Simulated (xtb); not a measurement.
HS, charge -1, singlet, geometry from GFN2-xTB (a state made from the parent by changing its charge). Base run: GFN0-xTB in xtb.

xtb was given this input:
```
$ xtb mol.xyz --gfn 0 --chrg -1 --json

# file mol.xyz
2

S     -0.00000000    -0.00000000    -0.07864229
H      0.00000000     0.00000000     1.25827659
```

Variants of this job, named by their change:

```
change        ΔE vs base (kcal/mol)  HOMO-LUMO gap (eV)
------------  ---------------------  ------------------
base                          0.000                6.72
etemp = 1000                  0.000                6.72
acc = 1000                    0.000                6.72
acc = 0.0001                  0.000                6.72
acc = 30                      0.000                6.72
etemp = 10                    0.000                6.72
```
